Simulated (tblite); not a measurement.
Compound: C₄H₈Si.
SMILES with atom numbers: `[CH:1]#[C:2][SiH2:3][CH2:4][CH3:5]` (hydrogens: H6 on C1; H7, H8 on Si3; H9, H10 on C4; H11, H12, H13 on C5)

Computed with GFN2-xTB (tblite), gas phase: nudged elastic band of 9 images (0 to 8), spring 0.2 eV/Å², climbing image at the end, force threshold 0.05 eV/Å. No saddle search or frequency run followed, so the top image need not be a first-order saddle, and its height can exceed the method's true barrier by a kcal/mol or more.

The band describes a rotation about Si3–C4 (SiH2 silicon, sp3 carbon bound to silicon), followed by the dihedral C2–Si3–C4–C5, from the optimised start (59°) to a second optimised geometry at 179°.

**Question.** How does the energy change from image to image?

**Answer.** 
```json
{"image": "0", "dihedral (°)": "59", "E (kJ/mol)": "0.00", "Si3–C4 (Å)": "1.905", "C2···C5 (Å)": "3.45", "largest true force (eV/Å)": "0.01"}
{"image": "1", "dihedral (°)": "73", "E (kJ/mol)": "0.70", "Si3–C4 (Å)": "1.906", "C2···C5 (Å)": "3.60", "largest true force (eV/Å)": "0.05"}
{"image": "2", "dihedral (°)": "87", "E (kJ/mol)": "2.31", "Si3–C4 (Å)": "1.908", "C2···C5 (Å)": "3.78", "largest true force (eV/Å)": "0.05"}
{"image": "3", "dihedral (°)": "102", "E (kJ/mol)": "4.00", "Si3–C4 (Å)": "1.910", "C2···C5 (Å)": "3.95", "largest true force (eV/Å)": "0.05"}
{"image": "4", "dihedral (°)": "117", "E (kJ/mol)": "4.86", "Si3–C4 (Å)": "1.911", "C2···C5 (Å)": "4.10", "largest true force (eV/Å)": "0.05"}
{"image": "5", "dihedral (°)": "132", "E (kJ/mol)": "4.43", "Si3–C4 (Å)": "1.910", "C2···C5 (Å)": "4.22", "largest true force (eV/Å)": "0.04"}
{"image": "6", "dihedral (°)": "147", "E (kJ/mol)": "2.97", "Si3–C4 (Å)": "1.908", "C2···C5 (Å)": "4.32", "largest true force (eV/Å)": "0.04"}
{"image": "7", "dihedral (°)": "162", "E (kJ/mol)": "1.33", "Si3–C4 (Å)": "1.905", "C2···C5 (Å)": "4.38", "largest true force (eV/Å)": "0.04"}
{"image": "8", "dihedral (°)": "179", "E (kJ/mol)": "0.41", "Si3–C4 (Å)": "1.905", "C2···C5 (Å)": "4.40", "largest true force (eV/Å)": "0.01"}
```

Barriers of this band. The top is image 4 at 117°: 4.86 kJ/mol forward and 4.45 kJ/mol back; the end lies 0.41 kJ/mol above the start. The central bond is 0.006 Å longer at the top than at the start.

**Question.** What rate follows at 200 K for crossing this barrier forward?

**Answer.** Taking the electronic barrier for the free energy of activation (no zero-point or entropy terms, transmission 1), rate = (kT/h)·exp(−ΔE/kT) ≈ 2 × 10^11 s⁻¹, whose inverse is 4 × 10^-12 s. An error of 1 kcal/mol in the barrier changes this by a factor of 12, and the method and the loose band can each miss by that much or more. The barrier is only 2.9 kT, where transition-state theory is rough.

What follows is the cost of the whole band run. The run took 2.0 s of wall time on Arm Neoverse V1, one thread, on a shared host, and the process peaked at 0.18 GiB of memory.
